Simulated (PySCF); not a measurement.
C$_{2}$H$_{8}$FNOSi (SMILES CCO[SiH](N)F), singlet, geometry from GFN2-xTB; PBE0/6-31G (PySCF).

A correct input:

Input for PySCF:
```python
from pyscf import gto, scf, dft

mol = gto.M(
    atom='''
Si    0.762396   -0.273928   -0.699033
N     1.535625   -1.356291    0.384962
F     1.605772    1.054889   -1.031271
O    -0.542244    0.385170   -0.031783
C    -1.679285   -0.224166    0.512245
C    -2.412248    0.771192    1.399206
H     0.555339   -0.967513   -1.954384
H     1.545411   -1.148442    1.371058
H     2.397010   -1.799982    0.116301
H    -2.330371   -0.552800   -0.307149
H    -1.389302   -1.109468    1.089616
H    -1.766935    1.089103    2.213911
H    -2.690890    1.646725    0.819064
H    -3.307985    0.313884    1.810318
''',
    basis='6-31g',
    charge=0,
    spin=0,
    verbose=4,
)

mf = dft.RKS(mol)
mf.xc = 'pbe0'
mf.kernel()
```

It converges to -599.83005 Eh.

Edit:
```diff
 mf = dft.RKS(mol)
-mf.xc = 'pbe0'
+mf.xc = '25*HF + 0.75*PBE, PBE'
 mf.kernel()
```

Problem. Predict the outcome of the edited job.

Solution. Exact exchange was typed in per cent. The run doesn't converge: `SCF not converged.`.

Edit:
```diff
 mf = dft.RKS(mol)
-mf.xc = 'pbe0'
+mf.xc = '0.25*HF + 0.75*PBE + PBE'
 mf.kernel()
```

Problem. What does the program do after this edit?

Solution. The text has no comma between exchange and correlation. The run ends without an error, but with the wrong result: -660.98665 Eh against -599.83005 Eh for the correct input (-61.16 Eh). Signs: functional in use 0.25*HF + 0.75*PBE + PBE in place of pbe0.
